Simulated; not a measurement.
Input (r2SCAN/def2-TZVP):

Input:
```yaml
crystal:
  periodic: [false, false, false]
  atoms:
    - {symbol: Cs, position_ang: [-0.00000000, -0.00000000, -2.98396199]}
    - {symbol: Cs, position_ang: [0.00000000, 0.00000000, 2.98396199]}
basis:
  gaussian:
    orbitals: def2-TZVP
hamiltonian:
  xc: {name: r2SCAN}
total_charge: 1
magnetization: {spin_polarized: true, initial_magnetization: 1}
relax: {f_tol: 0.003, max_steps: 100}
```

End of the output:

```
the calculation of the forces begins
reference -1093.44106201 eV, -40.1832178679 hartree; 9, 8 occupied and 49, 50 virtual orbitals, 636 factors
relax step   3: F+E_penalty+E_count = -1093.44101671 eV  Δ(F+E_penalty+E_count) = -2.598e-2 eV  max|allowed force component| = 3.707e-2 eV/Å  Δτ_max = 0.1950 Å  (29 SCF iters, accepted)
these checks for a lower state are left out or cut short: starts, cluster_reference, orbital_swaps, neighbouring_geometries, increment
integrals: 0.04 GiB planned
636 factors; their error is unknown
mean field: 0.31 GiB planned
mean field -1093.44414541 eV, -40.1833311809 hartree, gradient 4.4e-5 eV, S^2 0.750231; 0 other end points of the search recorded, 0 dependent functions left out
the calculation of the forces begins
reference -1093.44419204 eV, -40.1833328945 hartree; 9, 8 occupied and 49, 50 virtual orbitals, 636 factors
relax step   4: F+E_penalty+E_count = -1093.44414541 eV  Δ(F+E_penalty+E_count) = -3.129e-3 eV  max|allowed force component| = 1.120e-2 eV/Å  Δτ_max = 0.1097 Å  (28 SCF iters, accepted)
these checks for a lower state are left out or cut short: starts, cluster_reference, orbital_swaps, neighbouring_geometries, increment
integrals: 0.04 GiB planned
636 factors; their error is unknown
mean field: 0.31 GiB planned
mean field -1093.44438967 eV, -40.1833401570 hartree, gradient 2.0e-5 eV, S^2 0.750224; 0 other end points of the search recorded, 0 dependent functions left out
the calculation of the forces begins
reference -1093.44443601 eV, -40.1833418599 hartree; 9, 8 occupied and 49, 50 virtual orbitals, 636 factors
relax step   5: F+E_penalty+E_count = -1093.44438967 eV  Δ(F+E_penalty+E_count) = -2.443e-4 eV  max|allowed force component| = 1.446e-3 eV/Å  Δτ_max = 0.0255 Å  (26 SCF iters, accepted)
integrals: 0.04 GiB planned
636 factors; their error is unknown
mean field: 0.31 GiB planned
mean field evaluation 64: about -1093.4497 eV, gradient 5.8e-2 eV
mean field -1093.44438967 eV, -40.1833401570 hartree, gradient 2.0e-5 eV, S^2 0.750224; 4 other end points of the search recorded, 0 dependent functions left out
the calculation of the forces begins
reference -1093.44443601 eV, -40.1833418599 hartree; 9, 8 occupied and 49, 50 virtual orbitals, 636 factors
Total energy: -1093.44443601 eV, -40.1833418599 hartree
Atom 0 at     0.000000     0.000000    -2.697244 Å, force    -0.000000     0.000000     0.001446 eV/Å
Atom 1 at    -0.000000    -0.000000     2.697244 Å, force     0.000000    -0.000000    -0.001446 eV/Å
Dipole moment:    -0.000000    -0.000000     0.000000 e Å
```
